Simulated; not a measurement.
Results of a calculation; reference values are marked as such.
Np LIX, 35 electrons, occupied as [Ar] 3d10 4s2 4p5.

Level of theory: scalar-relativistic Kohn-Sham, r2SCAN, spin-polarised, spherical densities, finite nucleus; open shells are filled with parallel spins first (spin-orbit coupling, left out, can overturn this in heavy ions); meta-GGA in the generalised Kohn-Sham scheme; Fermi nuclear charge, rms radius 5.7436 fm (a radial shooting solver on a logarithmic mesh with Libxc functionals).

Energy parts (Ry):
total: -52087.1036
kinetic: 62379.4772
electron-nucleus: -122811.5664
Hartree: 9037.5977
exchange-correlation: -692.6121

Orbitals (lengths in bohr, moments of r in powers of bohr; <r^-3> diverges for s and p1/2; r(max) is where P^2 peaks):
| orbital | occ. | eigenvalue (Ry) | <r^-3> | r(max) |
|---|---|---|---|---|
| 1s up | 1 | -9004.937 | - | 0.007970 |
| 1s down | 1 | -9004.764 | - | 0.007970 |
| 2s up | 1 | -1892.306 | - | 0.04747 |
| 2s down | 1 | -1892.265 | - | 0.04747 |
| 2p up | 3 | -1609.385 | 49900 | 0.04067 |
| 2p down | 3 | -1609.281 | 49890 | 0.04067 |
| 3s up | 1 | -653.2319 | - | 0.1335 |
| 3s down | 1 | -653.1397 | - | 0.1335 |
| 3p up | 3 | -573.7684 | 12660 | 0.1360 |
| 3p down | 3 | -573.6550 | 12660 | 0.1361 |
| 3d up | 5 | -508.2526 | 1397 | 0.1110 |
| 3d down | 5 | -508.1348 | 1397 | 0.1110 |
| 4s up | 1 | -313.0747 | - | 0.2825 |
| 4s down | 1 | -312.5447 | - | 0.2825 |
| 4p up | 3 | -283.4853 | 4376 | 0.2963 |
| 4p down | 2 | -282.9628 | 4375 | 0.2962 |

The highest occupied level is 4p down at -3849.9 eV. The spin density at the nucleus is 6.62 e/bohr^3 (1s -78.80, 2s 38.90, 3s 52.60, 4s -6.08). Spin moment in Bohr magnetons: 1. For comparison, the ionisation energy in NIST's Atomic Spectra Database is 3792 eV (theoretical). In exact Kohn-Sham theory the highest level is minus the ionisation energy; the functional's error, spin-orbit coupling or QED terms that a run lacks, the filling of open shells and the uncertainty of a tabulated value can all part the two.

The calculation behind this needed 0.17 s of wall time on one thread (processor not recorded).
